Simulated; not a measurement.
Reactions of `C[SiH](S)CS`.

Gas-phase electronic energies from the program, PBE0-D4/def2-TZVP geometries. CCSD(T)/CBS adds triple-zeta CCSD(T) − MP2 to the extrapolated MP2 energy (def2 sets, frozen cores). This one scheme is used for every species. DFT in def2-TZVPP. For Br, Se outer-core shells are correlated without core-valence functions, which leaves a few kJ/mol of doubt a bond. Scalar relativity is left out up to krypton. One conformer a species, not always the lowest. Close contacts that the SMILES don't draw, and that count in the energies: S···B 2.35 Å in `CB(C)CS`.

```
                                             reaction  r2SCAN-D4 (kJ/mol)  MP2/CBS(def2) (kJ/mol)  ωB97M-V (kJ/mol)  CCSD(T)/CBS(def2) (kJ/mol)
                         `C[SiH](S)CS` → `[SiH3]CCSS`                 137                     140               135                         136
`C[SiH](S)CS` + `CB(C)Cl` → `C[SiH](S)Cl` + `CB(C)CS`                 -16                     -18               -14                         -14
            `C[SiH](S)CS` + H₂O → `C[SiH](O)CS` + H₂S                 -36                     -28               -39                         -33
                       `C[SiH](S)CS` → `CSC([SiH3])S`                 171                     166               168                         165
            `C[SiH](S)CS` + H₂O → `C[SiH](S)CO` + H₂S                  50                      69                50                          59
      `C[SiH](S)CS` + H₂Se → `C[SiH](S)[SeH]` + CH₃SH                 -65                     -69               -62                         -65
            `C[SiH](S)CS` + NH₃ → `C[SiH](N)CS` + H₂S                  12                      14                 7                          11
   `C[SiH](S)CS` + `N=CBr` → `C/N=C\Br` + `SC[SiH2]S`                  44                      49                53                          49
        `C[SiH](S)CS` + CH₃OH → `CO[SiH](C)S` + CH₃SH                -106                    -103              -105                        -103
                         `C[SiH](S)CS` → `CCSS[SiH3]`                  67                      67                70                          68
```

Largest T1 diagnostic: 0.012, for `C/N=C\Br`.

Wall-clock times of runs on species here (3 to 14 atoms): PBE0-D4/def2-TZVPP single point (21 runs), 0.2 to 12 s each on 2 to 4 threads, plus one NVIDIA H100 GPU for one of the runs; r2SCAN-D4/def2-TZVPP single point (21 runs), 0.45 to 15 s each on 2 to 4 threads, plus one NVIDIA H100 GPU for one of the runs; PBE0-D4/def2-TZVP vibrational analysis (11 runs), 0.8 s to 9.5 min each on 2 to 4 threads; CCSD(T)/def2-TZVPP single point (21 runs), 0.3 s to 7 min each on 2 to 4 threads, plus one NVIDIA H100 GPU for 2 of the runs. They ran on various AMD EPYC, Arm Neoverse and Intel Xeon processors (where recorded). Some hosts and some GPUs were shared, and the program was a development build.
